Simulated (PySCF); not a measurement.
water (H₂O), SMILES O. Heavy atoms are numbered as in [OH2:1]. Hydrogens are named by the atom that carries them.

Geometry: PBE0-D3(BJ)/def2-TZVPD.

Method: PBE/def2-TZVPD (PySCF).

Mulliken values depend strongly on the basis, most of all with diffuse functions as here. Atomic charges (e), one atom of each kind:

```csv
atom,meta-Löwdin,Mulliken,IAO
O1 (OH2),-0.68,-0.58,-0.73
H on O1,0.34,0.29,0.37
```
